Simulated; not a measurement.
Results of a calculation; reference values are marked as such.
Correlation energies from several functionals, in hartree. Species: Md33+ [Xe] 4f14; Ca5+ [Ne] 3s2 3p3; Be [He] 2s2; Mo40+ [He]; La3+ [Xe]. Level of theory: non-relativistic Kohn-Sham, PBE, spin-polarised, spherical densities, point nucleus (a radial shooting solver on a logarithmic mesh with Libxc functionals). Every spin shell is full or empty, so the densities are truly spherical. Functionals are evaluated on that one density, not self-consistently.

| functional | Md33+ | Ca5+ | Be | Mo40+ | La3+ |
|---|---|---|---|---|---|
| PW92 | -8.2993 | -1.2910 | -0.22437 | -0.28655 | -5.3514 |
| VWN5 | -8.3287 | -1.2976 | -0.22511 | -0.28724 | -5.3741 |
| PBE | -4.5753 | -0.58079 | -0.085423 | -0.048210 | -3.0018 |
| PBEsol | -5.1464 | -0.68452 | -0.10441 | -0.063073 | -3.3904 |
| LYP | -3.9702 | -0.64374 | -0.095138 | -0.050016 | -2.8131 |
| P86 | -5.2908 | -0.67202 | -0.093238 | -0.22809 | -3.4055 |
| TPSS | -4.5770 | -0.58731 | -0.086894 | -0.049233 | -3.0036 |
| revTPSS | -4.6012 | -0.59989 | -0.092460 | -0.051003 | -3.0364 |
| SCAN | -4.6131 | -0.58285 | -0.083414 | -0.045653 | -2.9911 |
| Tao-Mo | -4.4862 | -0.53542 | -0.064375 | -0.033584 | -2.9057 |

Cost: 5 timed runs behind this needed 0.11 to 0.36 s of wall time each (median 0.2 s), on one thread (processor not recorded).
